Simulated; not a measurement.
Cu(CNMe)(vinyl) (C₄H₆CuN), relaxed as a singlet with RKS r2SCAN-D4/def2-SVP, starting from the GFN2-xTB geometry. Force threshold 0.02 eV/Å.

Another isomer (singlet) lies 0.66 eV lower at PBE0-D4/def2-TZVP; other spin states weren't run for this one.

Start:

Cartesian coordinates in Å:
```
C 0.1834 0.9975 0.0758
C 0.2612 3.4938 0.6089
C 0.1289 -2.6601 -0.7672
C -0.6539 -3.6229 -0.2786
Cu 0.2071 -0.7464 -0.3708
N 0.2306 2.1395 0.3086
H 1.0435 3.9779 0.0211
H 0.4697 3.6275 1.6722
H -0.7045 3.9425 0.3683
H 0.8359 -3.0589 -1.5157
H -1.4130 -3.4301 0.4689
H -0.5891 -4.6604 -0.5914
```

```csv
step,energy (eV),largest force component (eV/Å),SCF passes
1,-50360.7298,0.965,21
2,-50360.7999,0.502,24
3,-50360.8128,0.102,23
4 (rejected),-50360.8126,0.295,24
5,-50360.8139,0.056,24
6,-50360.8149,0.023,23
7,-50360.8152,0.006,24
8,-50360.8153,0.011,23
```

Force components are those of the run's own axes.

End:

```xyz
12

C     0.223    0.962    0.028
C     0.247    3.476    0.618
C     0.174   -2.659   -0.807
C    -0.656   -3.574   -0.265
Cu    0.202   -0.807   -0.383
N     0.233    2.106    0.297
H     1.028    3.991    0.039
H     0.452    3.611    1.692
H    -0.729    3.929    0.383
H     0.873   -3.080   -1.554
H    -1.409   -3.313    0.493
H    -0.638   -4.641   -0.541
```

By distances, no bond broke or formed. The bond that changes most is C3–Cu5, from 1.96 to 1.90 Å (atoms count from 1).

The force fell under the threshold at step 7, but the optimiser went on. No frequencies were taken in this run, so the end may be a saddle point.

It took 19 s on 4 threads of Arm Neoverse V1 on a shared host.
